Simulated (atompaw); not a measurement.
Scattering properties, PAW (atompaw) potential for Fe (Z = 26)

| Item | Value |
| --- | --- |
| Element | iron (Fe) |
| Generator | atompaw 4.2.0.5 |
| Type | PAW |
| Functional | PBE |
| Relativity | scalar-relativistic |
| Frozen core | [Ar] |
| Valence charge | 8 |
| Reference configuration | 3d6 4s1.5 4p0.5 |
| Partial waves | 4s (bound): rc 2.95 bohr; 4s channel at 0.1 Ry: rc 2.15 bohr; 4p (bound): rc 2.95 bohr; 4p channel at 1 Ry: rc 2.95 bohr; 3d (bound): rc 1.35 bohr; 3d channel at -0.25 Ry: rc 1.35 bohr |
| Local potential | ultrasoft scheme with l = 3 at 0.5 Ry, radius 2.55 bohr |
| Core correction | smooth core density matched at 2.70 bohr |
| Augmentation charge | besselshape compensation charge, radius 2.45 bohr; PAW radius 2.95 bohr; waves and projectors: custom rrkj vanderbiltortho |

The phase is arctan(r·u′/u) with u = r·R(r), unwrapped; energies in Ry, scanned from -3 to 5 Ry. A pole is an energy at which the radial function vanishes at the test radius. The pseudo phase is shifted by a multiple of π to meet the all-electron one at the reference energy, and phase errors are pseudo minus all-electron; the curves can meet again beyond the range given. Levels narrower than the energy grid can be missing from the lists of poles.

```json
{"channel": "s", "radius (bohr)": "2.97", "reference energy (Ry)": "-0.43", "poles, all-electron": "0.62", "poles, pseudo": "0.62", "unbroken range about the reference energy with phases within 0.05 rad": "below 2.7", "phase error 1 Ry above the reference energy (rad)": "-0.000"}
{"channel": "p", "radius (bohr)": "2.97", "reference energy (Ry)": "-0.13", "poles, all-electron": "1.45", "poles, pseudo": "1.45", "unbroken range about the reference energy with phases within 0.05 rad": "below 3.2", "phase error 1 Ry above the reference energy (rad)": "-0.000"}
{"channel": "d", "radius (bohr)": "2.97", "reference energy (Ry)": "-0.62", "poles, all-electron": "-0.55, 2.95", "poles, pseudo": "-0.55, 3.24", "unbroken range about the reference energy with phases within 0.05 rad": "below 1.1", "phase error 1 Ry above the reference energy (rad)": "+0.001"}
```

Phases in the p channel:

```json
{"E (Ry)": "-3.00", "all-electron": "1.362", "pseudo": "1.361"}
{"E (Ry)": "-2.52", "all-electron": "1.339", "pseudo": "1.338"}
{"E (Ry)": "-2.04", "all-electron": "1.306", "pseudo": "1.306"}
{"E (Ry)": "-1.56", "all-electron": "1.257", "pseudo": "1.257"}
{"E (Ry)": "-1.08", "all-electron": "1.169", "pseudo": "1.169"}
{"E (Ry)": "-0.60", "all-electron": "0.965", "pseudo": "0.965"}
{"E (Ry)": "-0.12", "all-electron": "0.191", "pseudo": "0.191"}
{"E (Ry)": "0.36", "all-electron": "-1.068", "pseudo": "-1.068"}
{"E (Ry)": "0.84", "all-electron": "-1.414", "pseudo": "-1.414"}
{"E (Ry)": "1.32", "all-electron": "-1.546", "pseudo": "-1.546"}
{"E (Ry)": "1.80", "all-electron": "-1.627", "pseudo": "-1.627"}
{"E (Ry)": "2.28", "all-electron": "-1.698", "pseudo": "-1.700"}
{"E (Ry)": "2.76", "all-electron": "-1.782", "pseudo": "-1.792"}
{"E (Ry)": "3.24", "all-electron": "-1.925", "pseudo": "-1.976"}
{"E (Ry)": "3.72", "all-electron": "-2.313", "pseudo": "-2.744"}
{"E (Ry)": "4.20", "all-electron": "-3.598", "pseudo": "-4.209"}
{"E (Ry)": "4.68", "all-electron": "-4.293", "pseudo": "-4.525"}
```

Cost: the atompaw run behind this took 15 s (wall time) on one thread (processor not recorded).
